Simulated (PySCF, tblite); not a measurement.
Rigid-rotor lines calculated for a species of formula C5H14N2Si (commonest isotopes; PBE0/pcSseg-1 in PySCF (dipole) on a GFN2-xTB geometry, gas phase), labelled J(Ka,Kc):

| transition | MHz |
| --- | --- |
| 1(0,1) ← 0(0,0) | 2056.4 |
| 2(1,1) ← 1(1,0) | 4465.9 |
| 1(1,1) ← 0(0,0) | 3112.3 |
| 2(1,2) ← 1(1,1) | 3759.8 |
| 2(0,2) ← 1(0,1) | 4038.1 |

(1) Find the rotational constants.

(2) What moments of inertia, asymmetry and inertial defect follow?

(3) Which dipole components do these lines need?

(4) Where do these fall, and of which type are they? 3(2,1) ← 2(1,2); 3(2,1) ← 3(1,2); 3(1,2) ← 2(1,1); 3(3,0) ← 2(2,1); 2(2,0) ← 2(1,1); 2(0,2) ← 1(1,1); 3(1,3) ← 2(1,2); 1(1,1) ← 1(0,1); 1(1,0) ← 0(0,0); 3(2,2) ← 3(1,3); 2(2,0) ← 1(1,0); 3(1,2) ← 2(0,2); 3(1,2) ← 2(2,1).

(5) Which structure gave them?

Answers

(1) 1(0,1) ← 0(0,0) is B + C, 2(1,1) ← 1(1,0) is 3B + C and 2(1,2) ← 1(1,1) is B + 3C, so B − C is half the difference of the last two, 353.0 MHz. 1(1,1) ← 0(0,0) is A + C. A = 2260.6, B = 1204.7, C = 851.7 MHz.

(2) I = 505379 MHz·u·Å² over each constant: Ia = 223.56, Ib = 419.49, Ic = 593.40 u·Å²; κ = (2B − A − C)/(A − C) = -0.499 (asymmetric top); Δ = Ic − Ia − Ib = -49.65 u·Å².

(3) μa and μb (a-type: ΔKa even, ΔKc odd; b-type: both odd). The calculation gives |μa| = 0.18 D, |μb| = 0.89 D, |μc| = 0.22 D.

(4) 
| transition | MHz | type | branch |
| --- | --- | --- | --- |
| 1(1,1) ← 1(0,1) | 1056 | c | Q |
| 2(0,2) ← 1(1,1) | 2982 | b | R |
| 3(2,1) ← 3(1,2) | 3045 | b | Q |
| 2(2,0) ← 2(1,1) | 3242 | b | Q |
| 1(1,0) ← 0(0,0) | 3465 | c | R |
| 3(1,2) ← 2(2,1) | 3478 | b | R |
| 3(2,2) ← 3(1,3) | 4799 | b | Q |
| 3(1,3) ← 2(1,2) | 5597 | a | R |
| 3(1,2) ← 2(1,1) | 6646 | a | R |
| 2(2,0) ← 1(1,0) | 7708 | c | R |
| 3(1,2) ← 2(0,2) | 8483 | c | R |
| 3(2,1) ← 2(1,2) | 10750 | b | R |
| 3(3,0) ← 2(2,1) | 12384 | b | R |

(5) `CC/C(C)=N\N(C)[SiH3]`, point group C1. Three constants can't fix a structure by themselves; this is the one that was computed:
```xyz
22
C5H14N2Si angstrom
C     -1.784    1.711    0.009
C     -1.422    0.403   -0.698
C     -0.844   -0.601    0.268
C     -1.864   -1.403    1.029
N      0.359   -0.876    0.547
N      1.507   -0.353    0.067
C      2.618   -1.146    0.572
Si     1.837    0.862   -1.137
H     -0.908    2.136    0.494
H     -2.172    2.434   -0.705
H     -2.542    1.537    0.768
H     -2.325   -0.024   -1.142
H     -0.716    0.609   -1.503
H     -1.368   -2.043    1.752
H     -2.441   -2.022    0.343
H     -2.556   -0.743    1.550
H      2.827   -1.996   -0.083
H      2.347   -1.527    1.556
H      3.513   -0.536    0.654
H      1.099    2.083   -0.825
H      3.272    1.112   -1.014
H      1.551    0.401   -2.503
```

The values belong to one conformer (point group C1) with, in the numbering `[CH3:1][CH2:2]/[C:3]([CH3:4])=[N:5]\[N:6]([CH3:7])[SiH3:8]`, C1–C2–C3–C4 84°, C3–N5–N6–C7 -172°. Its GFN2-xTB frequencies are all real (lowest 28 cm⁻¹). Zero-point vibration and centrifugal distortion are left out. A rigid rotor knows nothing of internal rotation, which can split or shift real lines. Quadrupole hyperfine structure (14N) is left out.

Wall time with 22 atoms in the input: PBE0/pcSseg-1 NMR shielding in PySCF, 42 s, on one thread of Arm Neoverse V1. Time covers all that its run computed. The hosts were shared with other jobs, which can slow a run.
